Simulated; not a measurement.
**Nudged elastic band run: ClF₃H₅HfNSi**

The input (input.yaml):

```yaml
crystal:
  periodic: [false, false, false]
  atoms:
    - { symbol: Hf, position_ang: [-0.086407, 0.022113, 0.178807] }
    - { symbol: Cl, position_ang: [1.039541, -1.051502, 2.025101] }
    - { symbol: F, position_ang: [1.38328, 0.248928, -1.029845] }
    - { symbol: F, position_ang: [-0.55696, 1.882733, 0.371619] }
    - { symbol: F, position_ang: [-1.198433, -1.074422, -0.950985] }
    - { symbol: "N", position_ang: [-2.101848, -0.203205, 1.575436] }
    - { symbol: H, position_ang: [-2.665686, -0.861714, 1.054357] }
    - { symbol: Si, position_ang: [-3.058424, 1.266592, 1.99832] }
    - { symbol: H, position_ang: [-4.23938, 0.838845, 2.779972] }
    - { symbol: H, position_ang: [-2.200816, 2.133383, 2.818952] }
    - { symbol: H, position_ang: [-3.490894, 1.890283, 0.739208] }
    - { symbol: H, position_ang: [-1.813273, -0.691935, 2.411958] }
basis:
  gaussian: { orbitals: def2-SVP }
hamiltonian:
  xc: hf
neb:
  order_check: false
  images: 7
  f_tol: 0.03
  max_iterations: 60
  final_atoms:
    - { symbol: Hf, position_ang: [-0.61215242, 0.31059531, 0.04448] }
    - { symbol: Cl, position_ang: [0.09122562, -2.37191252, 1.91847747] }
    - { symbol: F, position_ang: [0.83137637, 0.56717388, 1.31340973] }
    - { symbol: F, position_ang: [-0.5888337, 1.92682521, -0.98283569] }
    - { symbol: F, position_ang: [-0.46624289, -1.14048803, -1.2070942] }
    - { symbol: "N", position_ang: [-2.43825254, 0.26208108, 0.96904078] }
    - { symbol: H, position_ang: [-2.97048495, -0.59218459, 0.88210671] }
    - { symbol: Si, position_ang: [-3.26124933, 1.47524418, 1.91494801] }
    - { symbol: H, position_ang: [-3.59224136, 0.9795696, 3.27251095] }
    - { symbol: H, position_ang: [-2.33112199, 2.62422718, 2.03158462] }
    - { symbol: H, position_ang: [-4.51927646, 1.93000228, 1.27763832] }
    - { symbol: H, position_ang: [0.86795365, -1.57103459, 2.53863331] }
  initial_path:
    images:
      - { positions_ang: [[-0.086407, 0.022113, 0.178807], [1.039541, -1.051502, 2.025101], [1.38328, 0.248928, -1.029845], [-0.55696, 1.882733, 0.371619], [-1.198433, -1.074422, -0.950985], [-2.101848, -0.203205, 1.575436], [-2.665686, -0.861714, 1.054357], [-3.058424, 1.266592, 1.99832], [-4.23938, 0.838845, 2.779972], [-2.200816, 2.133383, 2.818952], [-3.490894, 1.890283, 0.739208], [-1.813273, -0.691935, 2.411958]] }
      - { positions_ang: [[-0.06524583, 0.01725748, 0.13329689], [0.77020544, -0.8294247, 2.23426123], [1.50543949, 0.17756335, -0.9329816], [-0.63256633, 1.83480803, 0.13453377], [-1.14659588, -1.18886336, -0.90448998], [-2.17426954, -0.13850458, 1.37224117], [-2.7816434, -0.76929526, 0.8493958], [-3.00806651, 1.20850741, 2.05492429], [-4.07213492, 0.67516065, 2.87830445], [-2.06413824, 1.99162712, 2.82879063], [-3.54831889, 1.95238503, 1.00870975], [-1.77196539, -0.53112216, 2.3159136]] }
      - { positions_ang: [[-0.04408465, 0.01240196, 0.08778677], [0.50086988, -0.6073474, 2.44342145], [1.62759898, 0.10619869, -0.8361182], [-0.70817266, 1.78688307, -0.10255146], [-1.09475877, -1.30330471, -0.85799495], [-2.24669108, -0.07380416, 1.16904634], [-2.8976008, -0.67687652, 0.6444346], [-2.95770903, 1.15042281, 2.11152859], [-3.90488983, 0.5114763, 2.9766369], [-1.92746049, 1.84987124, 2.83862926], [-3.60574378, 2.01448706, 1.2782115], [-1.73065777, -0.37030933, 2.2198692]] }
      - { positions_ang: [[-0.02292348, 0.00754643, 0.04227666], [0.23153432, -0.38527011, 2.65258168], [1.74975846, 0.03483404, -0.7392548], [-0.78377899, 1.7389581, -0.33963669], [-1.04292165, -1.41774607, -0.81149993], [-2.31911262, -0.00910374, 0.96585152], [-3.0135582, -0.58445778, 0.43947341], [-2.90735154, 1.09233822, 2.16813288], [-3.73764475, 0.34779195, 3.07496934], [-1.79078273, 1.70811536, 2.84846789], [-3.66316867, 2.07658909, 1.54771325], [-1.68935016, -0.20949649, 2.12382479]] }
      - { positions_ang: [[-0.0017623, 0.00269091, -0.00323345], [-0.03780124, -0.16319281, 2.8617419], [1.87191795, -0.03653062, -0.6423914], [-0.85938532, 1.69103313, -0.57672192], [-0.99108453, -1.53218743, -0.76500491], [-2.39153416, 0.05559668, 0.76265669], [-3.1295156, -0.49203905, 0.23451221], [-2.85699406, 1.03425363, 2.22473718], [-3.57039967, 0.1841076, 3.17330179], [-1.65410497, 1.56635948, 2.85830652], [-3.72059356, 2.13869112, 1.817215], [-1.64804254, -0.04868365, 2.02778039]] }
      - { positions_ang: [[-0.15435983, 0.07966701, 0.00869491], [-0.00554452, -0.71537274, 2.6259258], [1.61178255, 0.11439551, -0.15344112], [-0.79174742, 1.74998115, -0.67825036], [-0.85987412, -1.43426258, -0.87552723], [-2.40321375, 0.10721778, 0.81425271], [-3.08975794, -0.51707543, 0.39641084], [-2.95805787, 1.14450127, 2.14728989], [-3.57586009, 0.3829731, 3.19810408], [-1.82335923, 1.8308264, 2.65162604], [-3.92026429, 2.08651891, 1.68232083], [-1.01904349, -0.42927139, 2.15549362]] }
      - { positions_ang: [[-0.30695736, 0.15664311, 0.02062327], [0.02671219, -1.26755266, 2.39010969], [1.35164716, 0.26532163, 0.33550916], [-0.72410951, 1.80892917, -0.77977881], [-0.72866371, -1.33633773, -0.98604956], [-2.41489335, 0.15883888, 0.86584874], [-3.05000028, -0.54211182, 0.55830946], [-3.05912169, 1.2547489, 2.0698426], [-3.58132051, 0.5818386, 3.22290637], [-1.99261348, 2.09529333, 2.44494557], [-4.11993501, 2.0343467, 1.54742666], [-0.39004445, -0.80985912, 2.28320685]] }
      - { positions_ang: [[-0.45955489, 0.23361921, 0.03255163], [0.05896891, -1.81973259, 2.15429358], [1.09151176, 0.41624776, 0.82445944], [-0.65647161, 1.86787719, -0.88130725], [-0.5974533, -1.23841288, -1.09657188], [-2.42657295, 0.21045998, 0.91744476], [-3.01024261, -0.5671482, 0.72020809], [-3.16018551, 1.36499654, 1.9923953], [-3.58678094, 0.7807041, 3.24770866], [-2.16186774, 2.35976025, 2.2382651], [-4.31960573, 1.98217449, 1.41253249], [0.2389546, -1.19044685, 2.41092008]] }
      - { positions_ang: [[-0.61215242, 0.31059531, 0.04448], [0.09122562, -2.37191252, 1.91847747], [0.83137637, 0.56717388, 1.31340973], [-0.5888337, 1.92682521, -0.98283569], [-0.46624289, -1.14048803, -1.2070942], [-2.43825254, 0.26208108, 0.96904078], [-2.97048495, -0.59218459, 0.88210671], [-3.26124933, 1.47524418, 1.91494801], [-3.59224136, 0.9795696, 3.27251095], [-2.33112199, 2.62422718, 2.03158462], [-4.51927646, 1.93000228, 1.27763832], [0.86795365, -1.57103459, 2.53863331]] }
```

Run as:

```bash
$ dft run input.yaml --threads 4 --pin off --max-ram 5120MiB --backend cpu --events-out ev --progress --plain --runs-dir out
```

Output, in part (warnings, iteration lines, the closing report on the highest movable image, with atoms numbered from 0):

```
NEB end point (image 0): max|allowed force component| = 3.529e-3 eV/Å (the criterion of neb.relax_end_points is 1.000e-2)
NEB end point (image 8): max|allowed force component| = 2.087e-2 eV/Å (the criterion of neb.relax_end_points is 1.000e-2)
NEB iter   1: max|band force component| = 1.562e2 eV/Å  barrier→ = 36.4970 eV  barrier← = 34.7055 eV  Δτ_max = 0.2000 Å  (349 SCF iters)
NEB iter   2: max|band force component| = 4.808e1 eV/Å  barrier→ = 11.3015 eV  barrier← = 9.5099 eV  Δτ_max = 0.2000 Å  (276 SCF iters)
NEB iter   3: max|band force component| = 2.891e1 eV/Å  barrier→ = 6.4596 eV  barrier← = 4.6680 eV  Δτ_max = 0.2000 Å  (275 SCF iters)
NEB iter   4: max|band force component| = 1.439e1 eV/Å  barrier→ = 3.7286 eV  barrier← = 1.9371 eV  Δτ_max = 0.2000 Å  (271 SCF iters)
NEB iter   5: max|band force component| = 6.908e0 eV/Å  barrier→ = 2.5775 eV  barrier← = 0.7859 eV  Δτ_max = 0.2000 Å  (256 SCF iters)
NEB iter   6: max|band force component| = 2.242e0 eV/Å  barrier→ = 2.1816 eV  barrier← = 0.3901 eV  Δτ_max = 0.2000 Å  (258 SCF iters)
NEB iter   7: max|band force component| = 2.069e0 eV/Å  barrier→ = 2.1498 eV  barrier← = 0.3582 eV  Δτ_max = 0.2000 Å  (261 SCF iters)
NEB iter   8: max|band force component| = 1.718e1 eV/Å  barrier→ = 3.9388 eV  barrier← = 2.1473 eV  Δτ_max = 0.1004 Å  (263 SCF iters)
NEB iter   9: max|band force component| = 9.821e0 eV/Å  barrier→ = 2.8057 eV  barrier← = 1.0141 eV  Δτ_max = 0.1999 Å  (263 SCF iters)
NEB iter  10: max|band force component| = 3.374e0 eV/Å  barrier→ = 2.0710 eV  barrier← = 0.2794 eV  Δτ_max = 0.2000 Å  (257 SCF iters)
NEB iter  11: max|band force component| = 1.280e0 eV/Å  barrier→ = 2.3961 eV  barrier← = 0.6046 eV  Δτ_max = 0.2000 Å  (258 SCF iters)
NEB iter  12: max|band force component| = 6.999e-1 eV/Å  barrier→ = 2.3386 eV  barrier← = 0.5470 eV  Δτ_max = 0.2000 Å  (261 SCF iters)
NEB iter  13: max|band force component| = 1.349e0 eV/Å  barrier→ = 2.1492 eV  barrier← = 0.3576 eV  Δτ_max = 0.1016 Å  (263 SCF iters)
NEB iter  14: max|band force component| = 7.965e-1 eV/Å  barrier→ = 1.9440 eV  barrier← = 0.1524 eV  Δτ_max = 0.1018 Å  (263 SCF iters)
NEB iter  15: max|band force component| = 6.335e-1 eV/Å  barrier→ = 1.9474 eV  barrier← = 0.1558 eV  Δτ_max = 0.1006 Å  (263 SCF iters)
NEB iter  16: max|band force component| = 6.080e-1 eV/Å  barrier→ = 1.9381 eV  barrier← = 0.1466 eV  Δτ_max = 0.1021 Å  (253 SCF iters)
NEB iter  17: max|band force component| = 4.385e-1 eV/Å  barrier→ = 1.9345 eV  barrier← = 0.1429 eV  CI = image 5  Δτ_max = 0.1003 Å  (264 SCF iters)
NEB iter  18: max|band force component| = 4.854e-1 eV/Å  barrier→ = 1.9508 eV  barrier← = 0.1593 eV  CI = image 5  Δτ_max = 0.0502 Å  (263 SCF iters)
NEB iter  19: max|band force component| = 3.271e-1 eV/Å  barrier→ = 1.9511 eV  barrier← = 0.1596 eV  CI = image 5  Δτ_max = 0.0998 Å  (267 SCF iters)
NEB iter  20: max|band force component| = 4.985e-1 eV/Å  barrier→ = 1.9550 eV  barrier← = 0.1634 eV  CI = image 5  Δτ_max = 0.1001 Å  (264 SCF iters)
NEB iter  21: max|band force component| = 7.507e-1 eV/Å  barrier→ = 1.9684 eV  barrier← = 0.1768 eV  CI = image 5  Δτ_max = 0.2000 Å  (263 SCF iters)
NEB iter  22: max|band force component| = 9.884e-1 eV/Å  barrier→ = 2.0084 eV  barrier← = 0.2168 eV  CI = image 5  Δτ_max = 0.1996 Å  (259 SCF iters)
NEB iter  23: max|band force component| = 1.510e0 eV/Å  barrier→ = 2.0815 eV  barrier← = 0.2899 eV  CI = image 5  Δτ_max = 0.1977 Å  (260 SCF iters)
NEB iter  24: max|band force component| = 1.894e0 eV/Å  barrier→ = 2.1535 eV  barrier← = 0.3620 eV  CI = image 5  Δτ_max = 0.1973 Å  (260 SCF iters)
NEB iter  25: max|band force component| = 1.697e0 eV/Å  barrier→ = 2.1890 eV  barrier← = 0.3974 eV  CI = image 5  Δτ_max = 0.2000 Å  (260 SCF iters)
NEB iter  26: max|band force component| = 1.171e0 eV/Å  barrier→ = 2.2012 eV  barrier← = 0.4096 eV  CI = image 5  Δτ_max = 0.2000 Å  (261 SCF iters)
NEB iter  27: max|band force component| = 7.571e-1 eV/Å  barrier→ = 2.2039 eV  barrier← = 0.4123 eV  CI = image 5  Δτ_max = 0.2000 Å  (264 SCF iters)
NEB iter  28: max|band force component| = 3.606e-1 eV/Å  barrier→ = 2.2095 eV  barrier← = 0.4179 eV  CI = image 5  Δτ_max = 0.2000 Å  (259 SCF iters)
NEB iter  29: max|band force component| = 3.166e-1 eV/Å  barrier→ = 2.2342 eV  barrier← = 0.4426 eV  CI = image 5  Δτ_max = 0.1940 Å  (259 SCF iters)
NEB iter  30: max|band force component| = 1.654e-1 eV/Å  barrier→ = 2.2252 eV  barrier← = 0.4336 eV  CI = image 5  Δτ_max = 0.1980 Å  (264 SCF iters)
NEB iter  31: max|band force component| = 2.705e-1 eV/Å  barrier→ = 2.2213 eV  barrier← = 0.4297 eV  CI = image 5  Δτ_max = 0.1017 Å  (264 SCF iters)
NEB iter  32: max|band force component| = 2.499e-1 eV/Å  barrier→ = 2.2191 eV  barrier← = 0.4276 eV  CI = image 5  Δτ_max = 0.1002 Å  (254 SCF iters)
NEB iter  33: max|band force component| = 1.348e-1 eV/Å  barrier→ = 2.2168 eV  barrier← = 0.4252 eV  CI = image 5  Δτ_max = 0.1004 Å  (253 SCF iters)
NEB iter  34: max|band force component| = 9.806e-2 eV/Å  barrier→ = 2.2155 eV  barrier← = 0.4239 eV  CI = image 5  Δτ_max = 0.0542 Å  (254 SCF iters)
NEB iter  35: max|band force component| = 8.477e-2 eV/Å  barrier→ = 2.2134 eV  barrier← = 0.4218 eV  CI = image 5  Δτ_max = 0.1008 Å  (257 SCF iters)
NEB iter  36: max|band force component| = 5.462e-2 eV/Å  barrier→ = 2.2103 eV  barrier← = 0.4187 eV  CI = image 5  Δτ_max = 0.0949 Å  (254 SCF iters)
NEB iter  37: max|band force component| = 6.428e-2 eV/Å  barrier→ = 2.2059 eV  barrier← = 0.4144 eV  CI = image 5  Δτ_max = 0.0475 Å  (254 SCF iters)
NEB iter  38: max|band force component| = 1.129e-1 eV/Å  barrier→ = 2.2039 eV  barrier← = 0.4123 eV  CI = image 5  Δτ_max = 0.0239 Å  (267 SCF iters)
NEB iter  39: max|band force component| = 5.967e-2 eV/Å  barrier→ = 2.2029 eV  barrier← = 0.4113 eV  CI = image 5  Δτ_max = 0.0237 Å  (258 SCF iters)
NEB iter  40: max|band force component| = 2.534e-1 eV/Å  barrier→ = 2.2019 eV  barrier← = 0.4104 eV  CI = image 5  Δτ_max = 0.0119 Å  (260 SCF iters)
NEB iter  41: max|band force component| = 2.917e-2 eV/Å  barrier→ = 2.2015 eV  barrier← = 0.4099 eV  CI = image 5  Δτ_max = 0.0000 Å  (539 SCF iters)
Total energy: -31330.64407286 eV, -1151.3799330042 hartree
Atom 0 at    -0.420688     0.130663    -0.071819 Å, force    -0.004982     0.004059     0.011828 eV/Å
Atom 1 at    -0.007721    -1.537267     2.236210 Å, force     0.008342    -0.017466    -0.001742 eV/Å
Atom 2 at     1.067659     1.157646     0.557082 Å, force     0.001823    -0.000213     0.003404 eV/Å
Atom 3 at    -1.103071     1.305097    -1.413677 Å, force     0.000543     0.004816     0.001453 eV/Å
Atom 4 at    -0.138333    -1.448908    -1.116317 Å, force     0.000505    -0.001609    -0.002785 eV/Å
Atom 5 at    -2.159261     0.037697     1.203731 Å, force     0.002023    -0.002997     0.001566 eV/Å
Atom 6 at    -2.888223    -0.542375     0.803333 Å, force     0.011420    -0.005457     0.000999 eV/Å
Atom 7 at    -2.884798     1.290228     2.219771 Å, force     0.000254     0.000978    -0.004597 eV/Å
Atom 8 at    -3.714968     0.661784     3.270768 Å, force     0.008082     0.008317     0.006463 eV/Å
Atom 9 at    -1.764918     2.039626     2.829718 Å, force    -0.001657     0.006199    -0.007816 eV/Å
Atom 10 at    -3.725915     2.212242     1.426576 Å, force    -0.006101    -0.009363     0.000941 eV/Å
Atom 11 at    -1.249064    -0.906333     2.027524 Å, force    -0.020252     0.012735    -0.009715 eV/Å
Dipole moment:    -0.683445    -0.038058     0.349581 e Å
```

It converged. Neighbouring images differ by up to 1.7 eV, so the band resolves the path poorly. A vibrational analysis at the climbing image gives one clearly imaginary mode, 752i cm⁻¹: a first-order saddle point. The orbitals stay closed-shell, which can raise the energy where a bond breaks towards radicals; this wasn't checked here.

Final band (atoms are numbered from 1 in the order of the input):

| image | path coordinate (Å) | energy (eV) | Hf1–Cl2 (Å) | N6–H12 (Å) | Cl2–H12 (Å) |
| --- | --- | --- | --- | --- | --- |
| 0 | 0.00 | 0.00 | 2.41 | 1.01 | 2.90 |
| 1 | 1.03 | 0.01 | 2.41 | 1.01 | 2.94 |
| 2 | 2.05 | 0.07 | 2.42 | 1.01 | 2.91 |
| 3 | 3.08 | 0.24 | 2.45 | 1.01 | 2.70 |
| 4 | 4.10 | 0.45 | 2.50 | 1.02 | 2.34 |
| 5 | 5.13 | 2.20 | 2.88 | 1.55 | 1.41 |
| 6 | 7.17 | 1.86 | 3.19 | 3.51 | 1.27 |
| 7 | 9.22 | 1.82 | 3.26 | 4.09 | 1.27 |
| 8 | 11.27 | 1.79 | 3.35 | 4.09 | 1.28 |

Time of the run: 10 min on 4 threads of Arm Neoverse V1, on a shared host, peak memory 0.47 GiB.
